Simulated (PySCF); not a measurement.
The same groups moved round the core (cyclohexane boryl+boryl). Gas-phase values, no solvent. One relaxed conformer stands for each flexible species; it need not be the lowest. Strings in code marks are SMILES.

All values below come from PBE-D3(BJ)/def2-TZVP // B3LYP-D3(BJ)/def2-SVP in PySCF. Excitations are Tamm–Dancoff values on a coarser integration grid. The basis has no diffuse functions, so Rydberg states are missing or too high.

```
species                     LUMO (eV)  S1–T1 gap (TDA) (eV)  HOMO–LUMO gap (eV)  T1 excitation (TDA) (eV)
--------------------------  ---------  --------------------  ------------------  ------------------------
`BC1(B)CCCCC1`                  -3.44                  0.67                 ___                      2.99
`[C@H]1(B)CC[C@H](CC1)B`        -2.32                  0.35                4.46                      4.23
`B[C@H]1CC[C@H](B)CC1`          -2.28                   ___                 ___                      4.34
`B[C@@H]1C[C@@H](CCC1)B`        -2.43                  0.27                4.20                      4.00
`C1C[C@@H]([C@@H](CC1)B)B`      -2.39                   ___                4.35                      4.16
`C1C[C@@H](B)[C@@H](CC1)B`        ___                   ___                4.30                      4.03
```

Task: Complete the blanks.

Result: 
- `BC1(B)CCCCC1`, HOMO–LUMO gap (eV): 3.30
- `B[C@H]1CC[C@H](B)CC1`, S1–T1 gap (TDA) (eV): 0.37
- `B[C@H]1CC[C@H](B)CC1`, HOMO–LUMO gap (eV): 4.60
- `C1C[C@@H]([C@@H](CC1)B)B`, S1–T1 gap (TDA) (eV): 0.26
- `C1C[C@@H](B)[C@@H](CC1)B`, LUMO (eV): -2.36
- `C1C[C@@H](B)[C@@H](CC1)B`, S1–T1 gap (TDA) (eV): 0.42
